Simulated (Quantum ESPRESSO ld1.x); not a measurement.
The numbers below are computed, except where a source is named.
Q: The aim is the uranium ion U+ in [Rn] 5f3 7s2. What will ld1.x (Quantum ESPRESSO 7.5) do with this input?

```
 &input
    zed=92.0,
    iswitch=1,
    rel=1,
    dft='PBESOL',
    config='[Rn] 5f3 7s2',
    xmin=-1.0,
    prefix='ld1',
    max_out_wfc=37,
    file_charge='ld1.rho',
 /
```

A: Refused. The program stops in ld1_readin with "wrong xmin": xmin is refused above -2.

Output (excerpt):

```
     Program LD1 v.7.5 starts

 %%%%%%%%%%%%%%%%%%%%%%%%%%%%%%%%%%%%%%%%%%%%%%%%%%%%%%%%%%%%%%%%%%%%%%%%%%%%%%
     Error in routine ld1_readin (1):
     wrong xmin
 %%%%%%%%%%%%%%%%%%%%%%%%%%%%%%%%%%%%%%%%%%%%%%%%%%%%%%%%%%%%%%%%%%%%%%%%%%%%%%

     stopping ...
```

Run on one thread of a shared host, so times are rough (Intel(R) Xeon(R) Processor @ 2.60GHz): 0.47 s of CPU time, 0.5 s wall.
